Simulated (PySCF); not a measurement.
Optical rotation: `InChI=1S/C4H9FO2Si/c1-8(6,7)4-2-3(4)5/h3-4,6-7H,2H2,1H3/t3-,4-/m1/s1`

Cartesian coordinates in Å; atom numbers follow the order of the lines, from 1:
```xyz
17

C    -2.0506   -0.4419   -1.0245
Si   -0.8096    0.4602    0.0970
O    -0.2118    1.8015   -0.5984
O    -1.5221    0.9863    1.4753
C     0.6929   -0.6274    0.4352
C     1.9920   -0.0204    0.9111
C     1.8721   -0.5382   -0.4766
F     2.5345   -1.6944   -0.7885
H    -2.9123    0.1855   -1.2348
H    -1.6016   -0.7087   -1.9752
H    -2.4180   -1.3578   -0.5721
H    -0.6658    2.6320   -0.4797
H    -1.9126    0.3741    2.0909
H     0.5025   -1.6270    0.8068
H     2.5928   -0.5885    1.6051
H     2.0407    1.0482    1.0457
H     1.8697    0.1285   -1.3272
```

Method used: TDDFT wB97X-D/def2-SVPD circular dichroism and optical rotation, one conformer, gas phase in PySCF. Geometry: GFN2-xTB.

The molecule is flexible and this is one conformer; a measurement averages over conformers.

Stereocentres: C5 R, C7 R.

Question: Give the optical rotatory dispersion at 633, 589.3, 546, 436, 405, 365, 355 nm.

Answer: [α] in deg dm⁻¹ (g/mL)⁻¹:
```
λ (nm)  origin-invariant length gauge  modified velocity gauge  length gauge (centre of mass)  isotropic polarisability (au)
   633                           +4.3                     +7.4                           +4.3                           78.0
 589.3                           +5.5                     +9.0                           +5.4                           78.2
   546                           +7.2                    +11.3                           +7.1                           78.5
   436                          +16.6                    +23.4                          +16.4                           79.7
   405                          +22.4                    +30.5                          +22.1                           80.3
   365                          +34.9                    +45.2                          +34.6                           81.2
   355                          +39.5                    +50.6                          +39.1                           81.5
```

Question: And for the mirror image at 589.3 nm?

Answer: -5.5 deg dm⁻¹ (g/mL)⁻¹ (origin-invariant length gauge): the same size and the opposite sign.

Question: What is the molar rotation [Φ] = [α]·M/100 of the geometry above at 589.3 nm?

Answer: With M = 136.20 g/mol, +7.5 deg cm² dmol⁻¹ (origin-invariant length gauge).

The first excitation lies at 7.43 eV (167 nm) with R = +30.7 × 10⁻⁴⁰ esu² cm² (velocity form).

The PySCF run behind this (17 atoms in its input) took 3.4 min (wall time) on one thread of Arm Neoverse V1, with a peak memory of 1.1 GiB. The host was shared with other jobs, which can slow a run.
